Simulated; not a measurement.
Reactions of BrFH$_{4}$OSi$_{2}$ (`O[SiH](F)[SiH2]Br`).

Program: an electronic-structure code. Geometries: PBE0-D4/def2-TZVP. ΔE: electronic, gas phase. CBS: MP2 limit from def2 TZ/QZ plus the TZ coupled-cluster correction, frozen cores. This one scheme is used for every species. Double bonds are as drawn, so ΔE can hold a change between cis and trans. Elements past krypton have def2 core potentials. For Br, I outer-core shells are correlated without core-valence functions, which leaves a few kJ/mol of doubt a bond. Scalar relativity is left out up to krypton. Each species was taken in one conformer, which may not be the lowest.

Order these by ΔE at CCSD(T)/CBS, lowest first. (Best estimate.)
A. `O[SiH](F)[SiH2]Br` + `F[SiH2]NC[SiH3]` → `O[SiH](F)N[SiH2]F` + `[SiH3]C[SiH2]Br`
B. `O[SiH](F)[SiH2]Br` + `N[SiH3]` → `[SiH3]N[SiH2]Br` + `O[SiH2]F`
C. `O[SiH](F)[SiH2]Br` + HCl → `O[SiH](F)[SiH2]Cl` + HBr
D. `O[SiH](F)[SiH2]Br` + `[SiH3]/C=C/I` → `O[SiH](F)[SiH2][SiH3]` + `Br/C=C/I`
E. `O[SiH](F)[SiH2]Br` + `CBO` → `CBO[SiH](O)F` + `[SiH3]Br`
F. `O[SiH](F)[SiH2]Br` + `C=N` → `C=N[SiH2]Br` + `O[SiH2]F`
G. `O[SiH](F)[SiH2]Br` + `C=[N][AlH][SH]` → `C=[N][AlH][SiH2]Br` + `O[SiH](F)S`

A (-202.7 kJ/mol), E (-124.5 kJ/mol), B (-82.7 kJ/mol), F (-48.9 kJ/mol), C (+3.6 kJ/mol), G (+28.1 kJ/mol), D (+146.3 kJ/mol).

Largest T1 diagnostic: 0.013, for `C=[N][AlH][SH]`.

Wall-clock times of runs on species here (2 to 13 atoms): PBE0-D4/def2-TZVP relaxation (21 runs), 0.65 to 79 s each on 2 to 4 threads, plus one NVIDIA H100 GPU for one of the runs; PBE0-D4/def2-TZVP vibrational analysis (16 runs), 1.5 s to 3.6 min each on 2 to 4 threads. They ran on various AMD EPYC, Arm Neoverse and Intel Xeon processors (where recorded). Some hosts and some GPUs were shared with other jobs. The program was a development build.
